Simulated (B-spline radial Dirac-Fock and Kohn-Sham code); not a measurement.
## Fr⁴⁸⁺: scattering cross sections and density moments

System: francium as Fr⁴⁸⁺, configuration [Kr] 4d3.

Model: configuration-average Dirac-Fock orbitals. Program: a B-spline atomic structure program.

| Quantity | Value |
| --- | --- |
| Sum of ⟨r⟩ | 6.855 bohr |
| Sum of ⟨r²⟩ | 1.880 bohr² |
| Sum of ⟨1/r⟩ | 624.42 per bohr |
| Langevin diamagnetic susceptibility | -1.49 × 10⁻⁶ cm³/mol |
| Lamb shielding (α²/3)Σ⟨1/r⟩ | 11080 ppm |

Coherent scattering is the Thomson cross section weighted by f₀², without anomalous dispersion; incoherent scattering is Klein-Nishina weighted by S. The Lamb formula is the non-relativistic shielding expression. Electron correlation is left out. A dash stands where the photon energy is too low for the impulse approximation behind that column.

```
hν (keV)  coherent (b)  incoherent (b)  incoherent per electron (b)
       1          1010               –                            –
       5         956.5               –                            –
  8.0478         879.7               –                            –
 17.4793         597.5           4.603                        0.118
      20         534.5           5.367                        0.138
      50         189.4           10.82                        0.277
     100         67.04           13.45                        0.345
    1000         1.044           8.050                        0.206
```

Incoherent scattering overtakes coherent scattering between 100 and 1000 keV.

Values without a named source are computed, but for edge energies of neutral atoms, which are taken from tables.
